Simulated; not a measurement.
C2H3ClOSi, SMILES `ClC1=CO[SiH2]1`. The species carries charge 0 and has multiplicity 1.

```xyz
8

Cl   -2.141   -0.791   -1.282
C    -0.739   -0.232   -0.507
C     0.154    0.687   -0.908
O     1.142    0.820    0.051
Si    0.337   -0.367    0.982
H     0.230    1.303   -1.799
H    -0.142    0.162    2.280
H     1.159   -1.582    1.183
```

Q: List the harmonic frequencies (cm⁻¹, unscaled) at PBE0-D4/def2-TZVP. (An estimate is asked.)

A: The calculation gave: 229, 250, 296, 468, 601, 617, 669, 733, 783, 926, 968, 1096, 1124, 1263, 1608, 2253, 2264, 3197.

Q: Is this a minimum?

A: Yes, all 18 modes are real.

Q: Give the ideal-gas thermochemistry at 298.15 K and 1 bar (rigid rotor, harmonic oscillator; point group Cs, symmetry number 1).

A: Zero-point energy 115.7 kJ/mol; H(298) − E = 132.1 kJ/mol; entropy 312.4 J/(mol·K), of which translation 167.1, rotation 112.3, vibration 33.0; G(298) − E = 38.9 kJ/mol.

Q: And at 400, 500, 600, 800 and 1000 K?

A: 
```tsv
T (K)	H − E (kJ/mol)	S (J/mol/K)	G − E (kJ/mol)
400	141.8	340.3	5.7
500	152.9	365.0	-29.6
600	165.2	387.4	-67.3
800	192.4	426.4	-148.8
1000	222.1	459.5	-237.4
```

Wall times of runs on this molecule (8 atoms): PBE0-D4/def2-TZVP relaxation, 47 s; PBE0-D4/def2-TZVP vibrational analysis, 3.1 min. They ran on 2 threads of Arm Neoverse V1. The hosts were shared, and the program was a development build.
